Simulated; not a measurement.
Results of a calculation; reference values are marked as such.
Species: Np II. Configuration: [Rn] 5f4 6d1 7s1.

Code: a radial shooting solver on a logarithmic mesh with Libxc functionals. Model: scalar-relativistic Kohn-Sham, PBEsol, spin-unpolarised, spherical densities, point nucleus.

Energy parts (hartree):
total: -28760.1002
kinetic: 34028.9108
electron-nucleus: -72976.1122
Hartree: 10661.1894
exchange-correlation: -474.0882

Orbitals (lengths in bohr, moments of r in powers of bohr; r(max) is where P^2 peaks):
orbital  occ.  eigenvalue (hartree)    r(max)   <1/r>
1s          2             -4380.452  0.007955   125.5
2s          2             -822.6509   0.04746   29.56
2p          6             -680.4239   0.04071   24.48
3s          2             -208.6424    0.1345   10.88
3p          6             -169.2948    0.1376   9.456
3d         10             -135.8549    0.1125   8.763
4s          2             -53.70557    0.2993   4.750
4p          6             -40.86599    0.3206   4.162
4d         10             -28.18446    0.3235   3.760
4f         14             -14.81050    0.2803   3.418
5s          2             -12.20597    0.6201   2.150
5p          6              -8.21144    0.6899   1.851
5d         10              -4.07114    0.7788   1.537
5f          4              -0.38415     1.019  0.9632
6s          2              -2.06569     1.316  0.9192
6p          6              -1.10996     1.577  0.7269
6d          1              -0.29140     2.300  0.4390
7s          1              -0.34834     3.261  0.3402
7p          0              -0.19620     4.350  0.2500

The highest occupied level is 6d at -7.929 eV. Summed over all electrons, <r^2> = 78.49 bohr^2, which gives a Langevin (diamagnetic) susceptibility term of -62.2 x 10^-6 cm^3/mol.

Time and hardware: the calculation behind this took 0.23 s (wall time) on one thread (processor not recorded).
